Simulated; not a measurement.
One start relaxed at several levels (unnamed code in def2-TZVP; PBE unrestricted, r2SCAN unrestricted, B3LYP (VWN5) unrestricted, PBE0 unrestricted): Ti(OH)4, multiplicity 1.

```xyz
9

Ti     0.0242    -0.0692    -0.0337
O      1.3936    -0.3782    -1.1056
H      2.2963    -0.2094    -1.1748
O      0.5033     0.0701     1.5954
H      0.5500     0.8612     2.1993
O     -0.7265     1.4165    -0.4818
H     -1.2727     1.5490    -1.2547
O     -1.1916    -1.3764    -0.2148
H     -1.5765    -1.8636     0.4706
```
Charge 0, spin multiplicity 1.

Bonds are judged by distance (1.2 times the sum of covalent radii, 1.32 for bridging hydrogen, 1.5 where pieces are held stiffly; atoms across a flat four-ring of two O, N, S or halogen bridges, and doubly bridged s-block atoms, are not joined).

| level | first stationary point | lowering from it (kcal/mol) | final structure | point group | O–Ti bonds (Å) | O–H bonds (Å) | lowest mode (cm⁻¹) | rough cost (core-s, shared machine) |
|---|---|---|---|---|---|---|---|---|
| PBE | minimum | 0.0 | same bonds, tetrahedral | C1 | 1.820 to 1.828 | 0.969 to 0.970 | 81 | 500 |
| r2SCAN | minimum | 0.0 | same bonds, tetrahedral | C1 | 1.808 to 1.816 | 0.961 to 0.962 | 85 | 600 |
| B3LYP (VWN5) | minimum | 0.0 | same bonds, tetrahedral | C1 | 1.810 to 1.817 | 0.960 to 0.961 | 86 | 600 |
| PBE0 | minimum | 0.0 | same bonds, tetrahedral | C1 | ___ | ___ | 79 | 700 |

Question: Estimate the withheld PBE0 entries.

Answer: 
- PBE0, O–Ti bonds (Å): 1.798 to 1.805
- PBE0, O–H bonds (Å): 0.958

No other multiplicity that converged ends lower. At the end point <S²> = 0.00.
